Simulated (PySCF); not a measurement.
Molecule: SMILES [AlH2-]([CH3])[O+](C)CF, C3H10AlFO.

Molfile (atoms numbered from 1):
```
C3H10AlFO
     RDKit          3D

 16 15  0  0  0  0  0  0  0  0999 V2000
    2.0451    0.0674   -1.1691 C   0  0  0  0  0  0  0  0  0  0  0  0
    1.2805   -0.7258    0.4722 Al  0  0  0  0  0  4  0  0  0  0  0  0
   -0.6530   -0.0409    0.3696 O   0  0  0  0  0  0  0  0  0  0  0  0
   -1.7915   -0.8723    0.1474 C   0  0  0  0  0  0  0  0  0  0  0  0
   -0.8944    1.3299    0.3504 C   0  0  0  0  0  0  0  0  0  0  0  0
   -1.2210    1.7284   -0.9009 F   0  0  0  0  0  0  0  0  0  0  0  0
    1.2755    0.6234   -1.7339 H   0  0  0  0  0  0  0  0  0  0  0  0
    2.4446   -0.6965   -1.8570 H   0  0  0  0  0  0  0  0  0  0  0  0
    2.8635    0.7760   -0.9603 H   0  0  0  0  0  0  0  0  0  0  0  0
    0.8860   -2.2822    0.4901 H   0  0  0  0  0  0  0  0  0  0  0  0
    1.6457   -0.0276    1.8731 H   0  0  0  0  0  0  0  0  0  0  0  0
   -2.5219   -0.7194    0.9568 H   0  0  0  0  0  0  0  0  0  0  0  0
   -2.2417   -0.6352   -0.8262 H   0  0  0  0  0  0  0  0  0  0  0  0
   -1.4279   -1.9056    0.1574 H   0  0  0  0  0  0  0  0  0  0  0  0
   -1.7344    1.5698    1.0248 H   0  0  0  0  0  0  0  0  0  0  0  0
    0.0367    1.8194    0.6714 H   0  0  0  0  0  0  0  0  0  0  0  0
  1  2  1  0
  2  3  1  0
  3  4  1  0
  3  5  1  0
  5  6  1  0
  1  7  1  0
  1  8  1  0
  1  9  1  0
  2 10  1  0
  2 11  1  0
  4 12  1  0
  4 13  1  0
  4 14  1  0
  5 15  1  0
  5 16  1  0
M  CHG  2   2  -1   3   1
M  END
```

Geometry PBE0-D3(BJ)/def2-SVP throughout; GIAO in PySCF 2.14.0 with density-fitted response routines, gas phase, one conformer, non-relativistic; equivalent atoms averaged; functional PBE0.

Question: How do the absolute shieldings σ depend on the basis set? (a selection of nuclei; ppm; last column core-seconds on 1 thread of an Arm Neoverse V2, shared host)

Answer: 
```csv
basis set,functions,C5,C4,C1,Al2,O3,F6,H15/H16,H12/H13/H14,H7/H8/H9,core-s
STO-3G,44,153.4,181.7,235.8,388.9,391.7,422.3,29.35,30.05,33.32,3.4
6-31G,78,99.6,142.7,207.0,431.3,283.7,362.0,27.14,28.57,32.99,6.5
6-31G*,108,95.5,138.2,203.4,429.2,279.5,367.5,26.64,28.14,32.58,9.6
def2-SVP,138,94.9,138.0,204.5,416.7,282.8,373.9,26.31,27.64,31.88,13
pcSseg-1,159,80.3,124.6,196.8,374.8,269.9,358.2,25.97,27.34,31.76,16
"6-311+G(2d,p)",230,83.7,127.9,198.7,375.5,262.6,357.3,26.17,27.62,32.08,26
def2-TZVP,252,82.0,127.3,198.9,376.0,262.0,356.6,26.17,27.59,32.08,34
```

Question: Which nucleus among those listed moves most, in ppm?

Answer: O3 (donor oxygen of a Lewis adduct): from 262.0 ppm with def2-TZVP to 391.7 ppm with STO-3G. The smallest spread is 1.56 ppm, at H7/H8/H9. Proton shifts span only some 12 ppm, so a few tenths of a ppm matter as much there as several ppm in carbon.

Question: Taking the largest basis, def2-TZVP (252 functions), as the yardstick, rank the others by their worst heavy-atom deviation.

Answer: 6-311+G(2d,p) 1.7 ppm (230 functions), pcSseg-1 7.9 ppm (159 functions), def2-SVP 40.7 ppm (138 functions), 6-31G* 53.2 ppm (108 functions), 6-31G 55.2 ppm (78 functions), STO-3G 129.7 ppm (44 functions).

A small basis that lands close on one nucleus may do so by chance; judge by the trend and by all nuclei.
